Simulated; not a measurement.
Reactions of ClH₅N₃V, SMILES `[NH]=[V]([NH2])([NH2])[Cl]`.

Calculated with an electronic-structure code (gas phase, PBE0-D4/def2-TZVP geometries, no zero-point term in ΔE). CBS: MP2 limit from def2 TZ/QZ plus the TZ coupled-cluster correction, frozen cores. This one scheme is used for every species. For V outer-core shells are correlated without core-valence functions, which leaves a few kJ/mol of doubt a bond. Scalar relativity is left out up to krypton. Each species was taken in one conformer, which may not be the lowest.

Order these by ΔE at CCSD(T)/CBS, lowest first. (An estimate is asked.)
A. `[NH]=[V]([NH2])([NH2])[Cl]` + dimethylamine → `C[N](C)[V](=[NH])([NH2])[NH2]` + HCl
B. `[NH]=[V]([NH2])([NH2])[Cl]` + NH₃ → `[NH]=[V]([NH2])([NH2])[NH2]` + HCl
C. `[NH]=[V]([NH2])([NH2])[Cl]` + H–F → `[NH]=[V]([NH2])([NH2])[F]` + HCl
D. `[NH]=[V]([NH2])([NH2])[Cl]` + H₂O → `[NH]=[V]([NH2])([NH2])[OH]` + HCl
E. `[NH]=[V]([NH2])([NH2])[Cl]` + HCl → `[NH]=[V]([NH2])([Cl])[Cl]` + NH₃
F. `[NH]=[V]([NH2])([NH2])[Cl]` + H₂O → `[NH]=[V]([NH2])([OH])[Cl]` + NH₃

E (-0.77 eV), F (-0.39 eV), C (+0.14 eV), D (+0.54 eV), A (+0.70 eV), B (+1.00 eV).

Largest T1 diagnostic: 0.032, for `[NH]=[V]([NH2])([NH2])[NH2]`, so its coupled-cluster energy is less sure.

Wall-clock times of runs on species here: PBE0-D4/def2-TZVP vibrational analysis (11 runs), 0.8 s to 6.2 min each. They ran on 2 to 4 threads of various AMD EPYC, Arm Neoverse and Intel Xeon processors (where recorded), plus one NVIDIA H100 GPU for one of the runs. Some shared hosts and GPUs; development build.
